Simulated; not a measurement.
The numbers below are computed, except where a source is named.
I3.75+, 49.25 electrons, occupied as [Kr] 4d10 5s2 5p(up 1, down 0.25) (fractional occupations, a model configuration).

Level of theory: scalar-relativistic Kohn-Sham, BLYP, spin-polarised, spherical densities, point nucleus (a radial shooting solver on a logarithmic mesh with Libxc functionals).

Energy parts (eV):
total: -193576.894
kinetic: 203208.262
electron-nucleus: -466320.048
Hartree: 74444.320
exchange-correlation: -4909.428

Orbitals (lengths in bohr, moments of r in powers of bohr; r(90%) holds 90 % of the orbital's charge):
| orbital | occ. | eigenvalue (eV) | <r^2> | r(90%) | <1/r> |
|---|---|---|---|---|---|
| 1s up | 1 | -33032.66 | 0.001005 | 0.0490 | 56.84 |
| 1s down | 1 | -33032.62 | 0.001005 | 0.0490 | 56.84 |
| 2s up | 1 | -5139.356 | 0.01619 | 0.181 | 13.02 |
| 2s down | 1 | -5139.340 | 0.01619 | 0.181 | 13.02 |
| 2p up | 3 | -4617.425 | 0.01282 | 0.167 | 12.46 |
| 2p down | 3 | -4617.396 | 0.01282 | 0.167 | 12.46 |
| 3s up | 1 | -1070.562 | 0.1128 | 0.461 | 4.667 |
| 3s down | 1 | -1070.531 | 0.1128 | 0.461 | 4.667 |
| 3p up | 3 | -901.4608 | 0.1130 | 0.468 | 4.437 |
| 3p down | 3 | -901.4258 | 0.1130 | 0.468 | 4.437 |
| 3d up | 5 | -648.1306 | 0.09857 | 0.453 | 4.200 |
| 3d down | 5 | -648.0973 | 0.09856 | 0.453 | 4.200 |
| 4s up | 1 | -222.1081 | 0.6173 | 1.07 | 1.889 |
| 4s down | 1 | -222.0331 | 0.6171 | 1.07 | 1.889 |
| 4p up | 3 | -169.0412 | 0.7123 | 1.16 | 1.730 |
| 4p down | 3 | -168.9614 | 0.7118 | 1.16 | 1.731 |
| 4d up | 5 | -91.5907 | 0.9760 | 1.39 | 1.450 |
| 4d down | 5 | -91.4639 | 0.9722 | 1.39 | 1.451 |
| 5s up | 1 | -55.0056 | 3.614 | 2.57 | 0.7274 |
| 5s down | 1 | -54.3095 | 3.608 | 2.57 | 0.7295 |
| 5p up | 1 | -42.3682 | 4.728 | 2.95 | 0.6298 |
| 5p down | 0.25 | -41.6401 | 4.756 | 2.97 | 0.6294 |

The highest occupied level is 5p down at -41.640 eV. Spin moment in Bohr magnetons: 0.75. The density falls to 0.001 e/bohr^3 at r = 3.46 bohr. Summed over all electrons, <r^2> = 30.39 bohr^2, which gives a Langevin (diamagnetic) susceptibility term of -24.1 x 10^-6 cm^3/mol.

The run behind this took 0.3 s on one thread (processor not recorded).
